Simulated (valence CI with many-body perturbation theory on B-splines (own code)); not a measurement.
# Rf LXXIV: electric-dipole lines

Method: valence CI with perturbative core correlation (CI+MBPT): three valence electrons over a frozen Dirac-Fock core [Ar] 3d10, a basis of 11 s, 11 p, 9 d, 7 f, 5 g, 2 h, 1 i functions for each j, with the one-electron correlation potential Σ1 (screened to all orders), the two-electron term Σ2, the three-electron term Σ3, Breit, model QED; selected single and double excitations, second order for the rest (own B-spline code, finite nucleus).

No measured spectrum was set against this ion. As an estimate, large intervals hold to a few tenths of a per cent, small ones and those within an open d or f shell to about a per cent.

Lines 101 to 150 of 280 in falling wavelength, among levels below 149.97 Ry, chosen from the strongest by gf and those to the six lowest levels. Wavelengths and rates use the calculated energies. Electric multipoles are in the length gauge, E1 and E2 with the static RPA response of the core. Weak lines are less certain than strong ones. Lines between different terms over intervals too small for the method are left out, as are lines whose strength nearly cancels. The highest levels of a list are the least certain.

Levels are named by their leading jj configuration (3d3/2^4 stands for four electrons in 3d with j = 3/2), which in mixed levels can hold well under half, so a name can repeat and another be missing. Letters in brackets count levels of one name in rising energy.

| λ vac (Å) | Upper | Lower | A (s⁻¹) | S (a.u.) |
| --- | --- | --- | --- | --- |
| 31.66 | (4s 4p1/2 4d5/2) J=7/2 | (4s 4p1/2 4p3/2) J=5/2 | 1.26e+12 | 1.58e-01 |
| 31.57 | (4s^2 4d5/2) J=5/2 | (4s^2 4p3/2) J=3/2 | 1.57e+12 | 1.46e-01 |
| 31.46 | (4s 4p1/2 4f5/2) J=3/2 | (4s 4p1/2 4d3/2) J=1/2 | 7.88e+11 | 4.84e-02 |
| 31.45 | (4s^2 4f5/2) J=5/2 | (4s^2 4d3/2) J=3/2 | 8.89e+11 | 8.19e-02 |
| 31.42 | (4s 4p1/2 4d5/2) J=5/2 [a] | (4s 4p1/2 4p3/2) J=3/2 [a] | 1.45e+12 | 1.33e-01 |
| 31.42 | (4p1/2 4p3/2 4d5/2) J=5/2 [b] | (4p1/2 4p3/2^2) J=5/2 | 2.90e+11 | 2.66e-02 |
| 31.37 | (4p1/2 4p3/2 4d5/2) J=7/2 [b] | (4p1/2 4p3/2^2) J=5/2 | 2.18e+12 | 2.65e-01 |
| 31.36 | (4s 4p3/2 4d5/2) J=3/2 [b] | (4s 4p3/2^2) J=1/2 | 1.30e+12 | 7.90e-02 |
| 31.29 | (4p1/2 4p3/2 4d5/2) J=5/2 [b] | (4p1/2 4p3/2^2) J=3/2 | 2.39e+12 | 2.17e-01 |
| 31.28 | (4s 4p3/2 4d5/2) J=5/2 [b] | (4s 4p3/2^2) J=3/2 | 2.53e+12 | 2.30e-01 |
| 31.25 | (4s 4p3/2 4d5/2) J=7/2 [a] | (4s 4p3/2^2) J=5/2 | 1.45e+12 | 1.74e-01 |
| 31.06 | (4s 4p3/2 4d5/2) J=3/2 [a] | (4s 4p3/2^2) J=5/2 | 2.54e+11 | 1.51e-02 |
| 30.92 | (4s 4p1/2 4d5/2) J=5/2 [b] | (4s 4p1/2 4p3/2) J=5/2 | 2.78e+11 | 2.44e-02 |
| 30.89 | (4p1/2 4p3/2 4d5/2) J=3/2 [b] | (4p1/2 4p3/2^2) J=5/2 | 1.53e+11 | 8.91e-03 |
| 30.74 | (4s 4p1/2 4d5/2) J=3/2 | (4s 4p1/2 4p3/2) J=5/2 | 3.66e+10 | 2.10e-03 |
| 30.53 | (4p1/2^2 4f5/2) J=5/2 | (4p1/2^2 4d3/2) J=3/2 | 1.09e+12 | 9.17e-02 |
| 30.52 | (4s 4p1/2 4f5/2) J=7/2 | (4s 4p1/2 4d3/2) J=5/2 | 9.83e+11 | 1.10e-01 |
| 30.36 | (4s 4p1/2 4f5/2) J=5/2 [a] | (4s 4p1/2 4d3/2) J=3/2 [a] | 1.06e+12 | 8.76e-02 |
| 30.28 | (4s 4p3/2 4d5/2) J=7/2 [b] | (4s 4p3/2^2) J=5/2 | 1.22e+12 | 1.34e-01 |
| 29.94 | (4s 4p1/2 4f5/2) J=5/2 [b] | (4s 4p1/2 4d3/2) J=5/2 | 2.19e+11 | 1.74e-02 |
| 29.84 | (4s 4p1/2 4d5/2) J=5/2 [b] | (4s 4p1/2 4p3/2) J=3/2 [a] | 1.18e+10 | 9.30e-04 |
| 29.67 | (4s 4p1/2 4d5/2) J=3/2 | (4s 4p1/2 4p3/2) J=3/2 [a] | 1.33e+11 | 6.87e-03 |
| 28.24 | (4s^2 4p3/2) J=3/2 | (4s 4p1/2^2) J=1/2 | 1.84e+09 | 8.18e-05 |
| 26.10 | (4s^2 4f5/2) J=5/2 | (4s 4p1/2 4p3/2) J=3/2 [b] | 7.66e+10 | 4.04e-03 |
| 25.14 | (4s^2 4f5/2) J=5/2 | (4s 4p1/2 4p3/2) J=5/2 | 5.79e+06 | 2.72e-07 |
| 24.42 | (4s^2 4f5/2) J=5/2 | (4s 4p1/2 4p3/2) J=3/2 [a] | 2.82e+09 | 1.22e-04 |
| 23.31 | (4s^2 4f7/2) J=7/2 | (4s 4p1/2 4p3/2) J=5/2 | 1.13e+08 | 5.65e-06 |
| 19.47 | (4p1/2^2 4d3/2) J=3/2 | (4s^2 4p3/2) J=3/2 | 2.71e+08 | 3.95e-06 |
| 16.15 | (4p1/2^2 4d5/2) J=5/2 | (4s^2 4p3/2) J=3/2 | 2.21e+09 | 2.76e-05 |
| 15.74 | (4s 4p1/2 4p3/2) J=3/2 [a] | (4s^2 4p1/2) J=1/2 | 1.49e+11 | 1.15e-03 |
| 15.70 | (4p1/2 4p3/2 4d5/2) J=7/2 [a] | (4s 4p1/2 4d5/2) J=5/2 [b] | 6.62e+11 | 1.01e-02 |
| 15.68 | (4s 4p3/2 4d5/2) J=5/2 [a] | (4s^2 4d5/2) J=5/2 | 2.39e+12 | 2.72e-02 |
| 15.60 | (4s 4p3/2^2) J=5/2 | (4s^2 4p3/2) J=3/2 | 3.78e+12 | 4.25e-02 |
| 15.54 | (4p1/2 4p3/2 4d5/2) J=3/2 [a] | (4s 4p1/2 4d5/2) J=3/2 | 5.65e+12 | 4.19e-02 |
| 15.52 | (4s 4p3/2 4d5/2) J=7/2 [a] | (4s^2 4d5/2) J=5/2 | 1.26e+12 | 1.87e-02 |
| 15.52 | (4p1/2 4p3/2 4d5/2) J=7/2 [a] | (4s 4p1/2 4d5/2) J=7/2 | 6.44e+11 | 9.51e-03 |
| 15.50 | (4p1/2 4p3/2^2) J=3/2 | (4s 4p1/2 4p3/2) J=1/2 | 7.76e+12 | 5.71e-02 |
| 15.47 | (4s 4p3/2 4d5/2) J=3/2 [a] | (4s^2 4d5/2) J=5/2 | 1.50e+12 | 1.10e-02 |
| 15.46 | (4p1/2 4p3/2 4d5/2) J=5/2 [a] | (4s 4p1/2 4d5/2) J=5/2 [b] | 5.59e+12 | 6.12e-02 |
| 15.44 | (4p1/2 4p3/2^2) J=3/2 | (4s 4p1/2 4p3/2) J=3/2 [b] | 1.27e+12 | 9.21e-03 |
| 15.42 | (4p1/2 4p3/2 4d5/2) J=9/2 | (4s 4p1/2 4d5/2) J=7/2 | 6.56e+12 | 1.19e-01 |
| 15.41 | (4p1/2 4p3/2^2) J=5/2 | (4s 4p1/2 4p3/2) J=3/2 [b] | 7.39e+12 | 8.01e-02 |
| 15.37 | (4p1/2 4p3/2 4d3/2) J=5/2 [a] | (4s 4p1/2 4d3/2) J=5/2 | 3.40e+12 | 3.66e-02 |
| 15.30 | (4p1/2 4p3/2 4d3/2) J=3/2 [a] | (4s 4p1/2 4d3/2) J=5/2 | 2.28e+12 | 1.61e-02 |
| 15.30 | (4p1/2 4p3/2 4d5/2) J=7/2 [a] | (4s 4p1/2 4d5/2) J=5/2 [a] | 8.99e+12 | 1.27e-01 |
| 15.28 | (4p1/2 4p3/2 4d5/2) J=5/2 [a] | (4s 4p1/2 4d5/2) J=7/2 | 1.92e+12 | 2.03e-02 |
| 15.28 | (4s 4p3/2 4d5/2) J=7/2 [b] | (4s^2 4d5/2) J=5/2 | 1.32e+13 | 1.85e-01 |
| 15.26 | (4p1/2 4p3/2 4d3/2) J=3/2 [b] | (4s 4p1/2 4d3/2) J=3/2 [b] | 2.46e+12 | 1.73e-02 |
| 15.23 | (4p1/2 4p3/2 4d5/2) J=5/2 [b] | (4s 4p1/2 4d5/2) J=3/2 | 3.50e+12 | 3.67e-02 |
| 15.23 | (4p1/2 4p3/2 4d3/2) J=5/2 [b] | (4s 4p1/2 4d3/2) J=3/2 [b] | 1.03e+13 | 1.08e-01 |

Run time: the calculation behind this needed 3.2 min of wall time on one thread of Intel Xeon Platinum 8488C (Sapphire Rapids). The host was shared, so the time is rough.
